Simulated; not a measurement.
Reactions of CH₇AlGeO (`[OH][AlH][CH2][GeH3]`).

Program: an electronic-structure code. Geometries: PBE0-D4/def2-TZVP. ΔE: electronic, gas phase. CBS: MP2 limit from def2 TZ/QZ plus the TZ coupled-cluster correction, frozen cores. This one scheme is used for every species, atoms too. For atomizations the MP2-based limit and the directly extrapolated one differ by several kJ/mol either way, and by 10 to 25 for some Ge, Se and Sn compounds, so smaller differences from it don't rank the levels. DFT in def2-TZVPP. Open shells (•) are unrestricted, without spin–orbit coupling. Spin–orbit coupling would lower the free atoms: a little for Al, C, O; clearly for Ge. Elements past krypton have def2 core potentials. For Br, Ge, I, Se outer-core shells are correlated without core-valence functions, so the limit isn't a true one: a few kJ/mol of doubt a bond, and 10 to 20 or more in all where bonds break to atoms. Scalar relativity is left out up to krypton. Each species was taken in one conformer, which may not be the lowest. Close contacts that the SMILES don't draw, and that count in the energies: Br···Al 2.72 Å in `[OH][AlH][CH2]Br`.

```tsv
reaction	CCSD(T)/CBS(def2) (eV)
`[OH][AlH][CH2][GeH3]` + `[SiH3][SiH2]S` → `[SiH3][SiH2][S][GeH3]` + `[CH3][AlH][OH]`	?
`[OH][AlH][CH2][GeH3]` + `CSS` → `CS[S][GeH3]` + `[CH3][AlH][OH]`	-0.53
`[OH][AlH][CH2][GeH3]` + `Cl[SiH2]CBr` → `[OH][AlH][CH2]Br` + `Cl[SiH2][CH2][GeH3]`	-0.11
`[OH][AlH][CH2][GeH3]` → Al• + C• + Ge• + 7 H• + O•	?
`[OH][AlH][CH2][GeH3]` + `O[SiH3]` → `[OH][AlH][CH2]O[SiH3]` + GeH₄	1.18
`[OH][AlH][CH2][GeH3]` + `C[SeH]` → `C[Se][AlH][OH]` + `[CH3][GeH3]`	?
`[OH][AlH][CH2][GeH3]` + `C[BH][Al]([CH3])[F]` → `[CH3][AlH][CH2][GeH3]` + `[CH3][Al]([F])[BH]O`	0.11
`[OH][AlH][CH2][GeH3]` + `FI` → `[OH][AlH][I]` + `F[CH2][GeH3]`	-1.99
`[OH][AlH][CH2][GeH3]` + `C=C(F)[SiH2]S` → `C=[C](F)[AlH][OH]` + `S[SiH2][CH2][GeH3]`	-0.08
`[OH][AlH][CH2][GeH3]` + `CC=O` → `O=[CH][AlH][OH]` + `C[CH2][GeH3]`	0.75
```

Question: Fill in the missing values. (An estimate is asked.)

Answer: The calculation gave: `[OH][AlH][CH2][GeH3]` + `[SiH3][SiH2]S` → `[SiH3][SiH2][S][GeH3]` + `[CH3][AlH][OH]`: -0.57 eV; `[OH][AlH][CH2][GeH3]` → Al• + C• + Ge• + 7 H• + O•: +37.19 eV; `[OH][AlH][CH2][GeH3]` + `C[SeH]` → `C[Se][AlH][OH]` + `[CH3][GeH3]`: -1.13 eV.

Largest T1 diagnostic: 0.018, for Al•.

Wall times of runs on species here (2 to 13 atoms): PBE0-D4/def2-TZVPP single point (27 runs), 0.7 to 5.5 s each; PBE0-D4/def2-TZVP relaxation (27 runs), 2.5 s to 2.3 min each; CCSD(T)/def2-TZVPP single point (27 runs), 2.8 s to 5 min each; PBE0-D4/def2-TZVP vibrational analysis (22 runs), 11 s to 2.8 min each. They ran on 2 to 4 threads of various AMD EPYC, Arm Neoverse and Intel Xeon processors (where recorded). Some hosts were shared with other jobs. The program was a development build.
